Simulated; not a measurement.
Minus the highest occupied eigenvalue as an estimate of the ionisation energy, Hf to Hf19+. The LB94 potential has the -1/r tail that LDA and GGA lack but no energy functional. All-electron calculation, Dirac Kohn-Sham, LB94 model potential, spin-unpolarised, spherical densities, finite nucleus; open shells fill j = l - 1/2 first; Fermi nuclear charge, rms radius 5.347 fm. Program: a radial shooting solver on a logarithmic mesh with Libxc functionals.

species,configuration,HOMO,-e(HOMO) (eV),<r> (bohr),"IE, NIST (eV)",kind
Hf,[Xe] 4f14 5d2 6s2,5d3/2,7.074,2.22,6.825,exp.
Hf+,[Xe] 4f14 5d1 6s2,6s1/2,16.032,3.00,14.61,theory
Hf2+,[Xe] 4f14 5d2,5d3/2,23.582,2.00,22.55,theory
Hf3+,[Xe] 4f14 5d1,5d3/2,35.273,1.86,33.37,semi-emp.
Hf4+,[Xe] 4f14,4f7/2,67.771,0.668,68.37,semi-emp.
Hf5+,[Xe] 4f13,4f7/2,92.196,0.642,98,theory
Hf6+,[Kr] 4d10 4f13 5s2 5p5,4f7/2,111.50,0.637,118,theory
Hf7+,[Kr] 4d10 4f13 5s2 5p4,4f7/2,131.57,0.632,137,theory
Hf8+,[Kr] 4d10 4f13 5s2 5p3,4f7/2,152.38,0.626,157,theory
Hf9+,[Kr] 4d10 4f13 5s2 5p2,4f7/2,173.91,0.621,187,theory
Hf10+,[Kr] 4d10 4f12 5s2 5p2,4f7/2,204.04,0.603,209,theory
Hf11+,[Kr] 4d10 4f12 5s2 5p1,4f7/2,227.95,0.598,230,theory
Hf12+,[Kr] 4d10 4f12 5s2,4f7/2,252.55,0.593,270,theory
Hf13+,[Kr] 4d10 4f11 5s2,4f7/2,285.95,0.577,310,theory
Hf14+,[Kr] 4d10 4f11 5s1,4f7/2,312.82,0.573,334,theory
Hf15+,[Kr] 4d10 4f11,4f7/2,340.42,0.568,359,theory
Hf16+,[Kr] 4d10 4f10,4f7/2,376.81,0.555,399,theory
Hf17+,[Kr] 4d10 4f9,4f7/2,414.56,0.543,440,theory
Hf18+,[Kr] 4d10 4f8,4f7/2,453.61,0.531,481,theory
Hf19+,[Kr] 4d10 4f7,4f7/2,493.94,0.520,520,theory

Reference values: NIST Atomic Spectra Database (exp. = measured, semi-emp. = semi-empirical, theory = theoretical value adopted there). Spin polarisation and multiplet splitting are left out.

Beside tabulated values, note that spin-unpolarised runs miss the spin-polarisation part of the exchange energy of open shells.

Time and hardware: 20 timed runs behind this needed 0.1 to 2.9 s of wall time each (median 0.12 s), on one thread (processor not recorded).
